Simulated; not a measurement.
The lanthanum ion La+, configuration [Xe] 5d2.

Calculated with a radial shooting solver on a logarithmic mesh with Libxc functionals: Dirac Kohn-Sham, BLYP, spin-unpolarised, spherical densities, finite nucleus; open shells are shared between the two j in proportion to 2j + 1; Fermi nuclear charge, rms radius 4.855 fm.

Energy parts (eV):
part                      energy
total                 -231232.66
kinetic                247445.07
electron-nucleus      -562315.44
Hartree                 89204.49
exchange-correlation    -5566.77

Orbitals (lengths in bohr, moments of r in powers of bohr; r(max) is where P^2 peaks):
1s1/2: occ. 2; eigenvalue (eV) -38724.46; <r^4> 1.918e-06; r(max) 0.01607
2s1/2: occ. 2; eigenvalue (eV) -6165.219; <r^4> 0.0003177; r(max) 0.09109
2p1/2: occ. 2; eigenvalue (eV) -5815.369; <r^4> 0.0002004; r(max) 0.06949
2p3/2: occ. 4; eigenvalue (eV) -5402.068; <r^4> 0.0002479; r(max) 0.07465
3s1/2: occ. 2; eigenvalue (eV) -1321.265; <r^4> 0.01309; r(max) 0.2606
3p1/2: occ. 2; eigenvalue (eV) -1173.665; <r^4> 0.01224; r(max) 0.2472
3p3/2: occ. 4; eigenvalue (eV) -1093.137; <r^4> 0.01438; r(max) 0.2585
3d3/2: occ. 4; eigenvalue (eV) -834.3415; <r^4> 0.01114; r(max) 0.2082
3d5/2: occ. 6; eigenvalue (eV) -817.1103; <r^4> 0.01172; r(max) 0.2114
4s1/2: occ. 2; eigenvalue (eV) -269.5597; <r^4> 0.3397; r(max) 0.6085
4p1/2: occ. 2; eigenvalue (eV) -215.2557; <r^4> 0.4013; r(max) 0.6190
4p3/2: occ. 4; eigenvalue (eV) -198.0935; <r^4> 0.4692; r(max) 0.6431
4d3/2: occ. 4; eigenvalue (eV) -109.0440; <r^4> 0.7408; r(max) 0.6673
4d5/2: occ. 6; eigenvalue (eV) -106.0661; <r^4> 0.7790; r(max) 0.6752
5s1/2: occ. 2; eigenvalue (eV) -42.5721; <r^4> 11.07; r(max) 1.409
5p1/2: occ. 2; eigenvalue (eV) -27.8936; <r^4> 18.96; r(max) 1.543
5p3/2: occ. 4; eigenvalue (eV) -25.4028; <r^4> 22.91; r(max) 1.611
5d3/2: occ. 0.8; eigenvalue (eV) -7.2146; <r^4> 182.3; r(max) 2.234
5d5/2: occ. 1.2; eigenvalue (eV) -7.0268; <r^4> 196.2; r(max) 2.274

The highest occupied level is 5d5/2 at -7.027 eV. The density falls to 0.001 e/bohr^3 at r = 4.44 bohr.

Timing: the calculation behind this took 0.11 s of wall time on one thread (processor not recorded).
